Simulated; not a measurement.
Lr LVII, 47 electrons, occupied as [Kr] 4d10 4f1.

All-electron calculation, Dirac Kohn-Sham, PBE, spin-unpolarised, spherical densities, point nucleus; open shells are shared between the two j in proportion to 2j + 1. Program: a radial shooting solver on a logarithmic mesh with Libxc functionals.

Energy parts (hartree):
| part | energy |
|---|---|
| total | -35494.0626 |
| kinetic | 47907.1759 |
| electron-nucleus | -90165.2913 |
| Hartree | 7235.7088 |
| exchange-correlation | -471.6560 |

Orbitals (lengths in bohr, moments of r in powers of bohr; <r^-3> diverges for s and p1/2; r(max) is where P^2 peaks):
orbital      occ.  eigenvalue (hartree)  <r^-3>    r(max)      <r^2>  small-component weight
1s1/2           2             -5761.386       -  0.006450  0.0001856                1.68e-01
2s1/2           2             -1211.768       -   0.04031   0.002683                4.06e-02
2p1/2           2             -1175.067       -   0.02769   0.001797                4.07e-02
2p3/2           4             -923.4173   53710   0.03820   0.002952                3.25e-02
3s1/2           2             -394.0273       -    0.1146    0.01729                1.43e-02
3p1/2           2             -377.8311       -    0.1053    0.01534                1.42e-02
3p3/2           4             -317.1530   14330    0.1255    0.02108                1.19e-02
3d3/2           4             -293.5711    2568   0.09564    0.01556                1.17e-02
3d5/2           6             -282.1918    1837    0.1008    0.01703                1.12e-02
4s1/2           2             -173.9461       -    0.2468    0.07147                6.09e-03
4p1/2           2             -166.6016       -    0.2413    0.06943                5.99e-03
4p3/2           4             -147.2260    4777    0.2747    0.08818                5.17e-03
4d3/2           4             -136.4607   857.2    0.2585    0.08158                4.98e-03
4d5/2           6             -132.8317   599.8    0.2670    0.08655                4.80e-03
4f5/2    0.428571             -120.0036   168.5    0.2139    0.06936                4.47e-03
4f7/2    0.571429             -118.8504   156.1    0.2174    0.07132                4.39e-03

The highest occupied level is 4f7/2 at -3234.1 eV. The density falls to 0.001 e/bohr^3 at r = 0.79 bohr. Summed over all electrons, <r^2> = 1.886 bohr^2, which gives a Langevin (diamagnetic) susceptibility term of -1.49 x 10^-6 cm^3/mol.

Timing: the run behind this took 0.11 s of wall time on one thread (processor not recorded).
